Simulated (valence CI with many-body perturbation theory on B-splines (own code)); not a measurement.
Results of a calculation; reference values are marked as such.
# Energy levels of Fl⁶⁵⁺

Level of theory: relativistic CI+MBPT: three valence electrons over a frozen Dirac-Fock core [Kr] 4d10, radial functions for each j: 7 s, 7 p, 7 d, 7 f, 4 g, 2 h, with the one-electron correlation potential Σ1 (screened to all orders), the two-electron term Σ2, the three-electron term Σ3, Breit, model QED; selected single and double excitations, second order for the rest, scaled by the run's own slope (own B-spline code, finite nucleus).

No measured spectrum was set against this ion. As an estimate, large intervals hold to a few tenths of a per cent, small ones and those within an open d or f shell to about a per cent. The list stops below the first excitations out of the core. Only levels of the ground parity were solved; by the run's estimate the other parity begins above the list, which can be wrong where configurations are misplaced. The start configuration was taken from a lighter ion of the sequence.

Levels 1 to 41 of 41, with energies above the lowest level, (4f5/2^3) J=9/2. "Leading %" is the weight of the configuration and term that name the level; weights of strongly mixed levels are sums over their largest components and can fall short. In the jj column 3d3/2^4 stands for four electrons in 3d with j = 3/2.

| No. | Configuration | Term | J | E (cm⁻¹) | Leading % | Second component | Leading jj |
| --- | --- | --- | --- | --- | --- | --- | --- |
| 1 | 4f³ | ⁴I° | 9/2 | 0 | 54 | 36 % 4f³ ²H° | 4f5/2^3 (99 %) |
| 2 | 4f³ | ²D° | 3/2 | 85192 | 46 | 29 % 4f³ ⁴F° | 4f5/2^3 (99 %) |
| 3 | 4f³ | ²F° | 5/2 | 141590 | 41 | 36 % 4f³ ⁴G° | 4f5/2^3 (99 %) |
| 4 | 4f³ | ⁴I° | 11/2 | 377870 | 84 | 14 % 4f³ ²H° | 4f5/2^2 4f7/2 (100 %) |
| 5 | 4f³ | ²G° | 9/2 | 419490 | 35 | 33 % 4f³ ⁴I° | 4f5/2^2 4f7/2 (99 %) |
| 6 | 4f³ | ²K° | 13/2 | 452440 | 62 | 24 % 4f³ ⁴I° | 4f5/2^2 4f7/2 (98 %) |
| 7 | 4f³ | ⁴F° | 5/2 | 454390 | 62 | 24 % 4f³ ²D° | 4f5/2^2 4f7/2 (100 %) |
| 8 | 4f³ | ²G° | 7/2 | 457670 | 54 | 24 % 4f³ ⁴G° | 4f5/2^2 4f7/2 (100 %) |
| 9 | 4f³ | ⁴F° | 3/2 | 457860 | 33 | 33 % 4f³ ⁴S° | 4f5/2^2 4f7/2 (100 %) |
| 10 | 4f³ | ²L° | 15/2 | 489600 | 55 | 37 % 4f³ ²K° | 4f5/2^2 4f7/2 (99 %) |
| 11 | 4f³ | ⁴G° | 7/2 | 499620 | 54 | 22 % 4f³ ²F° | 4f5/2^2 4f7/2 (99 %) |
| 12 | 4f³ | ⁴D° | 5/2 | 520260 | 38 | 30 % 4f³ ²D° | 4f5/2^2 4f7/2 (99 %) |
| 13 | 4f³ | ⁴D° | 1/2 | 520910 | 67 | 33 % 4f³ ²P° | 4f5/2^2 4f7/2 (100 %) |
| 14 | 4f³ | ⁴D° | 3/2 | 521640 | 41 | 38 % 4f³ ²D° | 4f5/2^2 4f7/2 (99 %) |
| 15 | 4f³ | ²I° | 11/2 | 523400 | 45 | 43 % 4f³ ²H° | 4f5/2^2 4f7/2 (99 %) |
| 16 | 4f³ | ²H° | 9/2 | 560800 | 40 | 34 % 4f³ ²G° | 4f5/2^2 4f7/2 (97 %) |
| 17 | 4f³ | ²F° | 7/2 | 695440 | 47 | 30 % 4f³ ⁴D° | 4f5/2^2 4f7/2 (94 %) |
| 18 | 4f³ | ⁴I° | 13/2 | 786370 | 76 | 22 % 4f³ ²K° | 4f5/2 4f7/2^2 (99 %) |
| 19 | 4f³ | ²H° | 9/2 | 832600 | 41 | 36 % 4f³ ⁴F° | 4f5/2 4f7/2^2 (100 %) |
| 20 | 4f³ | ⁴I° | 15/2 | 843690 | 45 | 37 % 4f³ ²L° | 4f5/2 4f7/2^2 (97 %) |
| 21 | 4f³ | ²H° | 11/2 | 844870 | 62 | 22 % 4f³ ⁴G° | 4f5/2 4f7/2^2 (99 %) |
| 22 | 4f³ | ⁴F° | 7/2 | 848510 | 53 | 39 % 4f³ ²G° | 4f5/2 4f7/2^2 (100 %) |
| 23 | 4f³ | ⁴S° | 3/2 | 860970 | 43 | 28 % 4f³ ²D° | 4f5/2 4f7/2^2 (99 %) |
| 24 | 4f³ | ⁴G° | 9/2 | 886550 | 55 | 26 % 4f³ ²H° | 4f5/2 4f7/2^2 (98 %) |
| 25 | 4f³ | ²D° | 5/2 | 886870 | 65 | 24 % 4f³ ⁴F° | 4f5/2 4f7/2^2 (99 %) |
| 26 | 4f³ | ²P° | 1/2 | 908220 | 67 | 33 % 4f³ ⁴D° | 4f5/2 4f7/2^2 (100 %) |
| 27 | 4f³ | ²I° | 11/2 | 909470 | 39 | 31 % 4f³ ²H° | 4f5/2 4f7/2^2 (99 %) |
| 28 | 4f³ | ²I° | 13/2 | 912460 | 83 | 17 % 4f³ ²K° | 4f5/2 4f7/2^2 (100 %) |
| 29 | 4f³ | ²L° | 17/2 | 921390 | 100 |  | 4f5/2 4f7/2^2 (100 %) |
| 30 | 4f³ | ²D° | 3/2 | 933020 | 45 | 42 % 4f³ ⁴D° | 4f5/2 4f7/2^2 (99 %) |
| 31 | 4f³ | ²F° | 5/2 | 946880 | 46 | 29 % 4f³ ⁴D° | 4f5/2 4f7/2^2 (100 %) |
| 32 | 4f³ | ⁴D° | 7/2 | 961600 | 47 | 27 % 4f³ ²F° | 4f5/2 4f7/2^2 (95 %) |
| 33 | 4f³ | ²G° | 9/2 | 996400 | 68 | 27 % 4f³ ²H° | 4f5/2 4f7/2^2 (98 %) |
| 34 | 4f³ | ²G° | 7/2 | 1029700 | 49 | 42 % 4f³ ²F° | 4f5/2 4f7/2^2 (97 %) |
| 35 | 4f³ | ²F° | 5/2 | 1133600 | 72 | 21 % 4f³ ²D° | 4f5/2 4f7/2^2 (94 %) |
| 36 | 4f³ | ⁴I° | 15/2 | 1216800 | 47 | 44 % 4f³ ²K° | 4f7/2^3 (98 %) |
| 37 | 4f³ | ²G° | 9/2 | 1258500 | 49 | 28 % 4f³ ⁴F° | 4f7/2^3 (99 %) |
| 38 | 4f³ | ²H° | 11/2 | 1287200 | 50 | 36 % 4f³ ⁴G° | 4f7/2^3 (99 %) |
| 39 | 4f³ | ²D° | 3/2 | 1294600 | 42 | 39 % 4f³ ²P° | 4f7/2^3 (100 %) |
| 40 | 4f³ | ²D° | 5/2 | 1382000 | 43 | 39 % 4f³ ²F° | 4f7/2^3 (94 %) |
| 41 | 4f³ | ²F° | 7/2 | 1427800 | 60 | 20 % 4f³ ²G° | 4f7/2^3 (97 %) |

The ionisation energy to 4f² ³H4 of the next ion comes out as 4403.5 eV. All 41 levels together are meant to be complete up to 2747500 cm⁻¹.

The calculation behind this needed 36 s of wall time on one thread of Intel Xeon at 2.3 GHz. The host was shared with other jobs, which can slow a run.
